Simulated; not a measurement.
Reactions of `N[Si](O)(O)O`.

Isolated molecules relaxed with PBE0-D4/def2-TZVP; ΔE leaves out vibrations. CCSD(T)/CBS is the MP2 limit (def2-TZVPP, def2-QZVPP) plus CCSD(T) − MP2 in def2-TZVPP, frozen cores. This one scheme is used for every species. DFT in def2-TZVPP. Elements past krypton have def2 core potentials. For Ga, In outer-core shells are correlated without core-valence functions, which leaves a few kJ/mol of doubt a bond. Scalar relativity is left out up to krypton. One conformer a species, not always the lowest. Close contacts that the SMILES don't draw, and that count in the energies: O···In 2.38 Å in `[CH3][In]([F])[O][Si](O)(O)O`; Ga···O 2.20 Å in `O[Si](O)(O)[O][GaH2]`.

| reaction | CCSD(T)/CBS(def2) (kJ/mol) |
| --- | --- |
| `N[Si](O)(O)O` + `[OH][AlH2]` → `O[Si](O)(O)[O][AlH2]` + NH₃ | -71 |
| `N[Si](O)(O)O` + `[CH3][In]([OH])[F]` → `[CH3][In]([F])[O][Si](O)(O)O` + NH₃ | -105 |
| `N[Si](O)(O)O` + `[OH][GaH2]` → `O[Si](O)(O)[O][GaH2]` + NH₃ | -76 |
| `N[Si](O)(O)O` + CH₃OH → `OC[Si](O)(O)O` + NH₃ | 82 |
| `N[Si](O)(O)O` + `BO` → `BO[Si](O)(O)O` + NH₃ | ? |

**Question.** Fill in the missing values. (Estimate.)

**Answer.** The calculation gave: `N[Si](O)(O)O` + `BO` → `BO[Si](O)(O)O` + NH₃: -35.8 kJ/mol.

Largest T1 diagnostic: 0.016, for `[CH3][In]([OH])[F]`.

Wall-clock times of runs on species here: PBE0-D4/def2-TZVP vibrational analysis (11 runs), 7.5 s to 6 min each. They ran on 2 to 4 threads of various AMD EPYC and Arm Neoverse processors (where recorded), plus one NVIDIA H100 GPU for 2 of the runs. Some shared hosts and GPUs; development build.
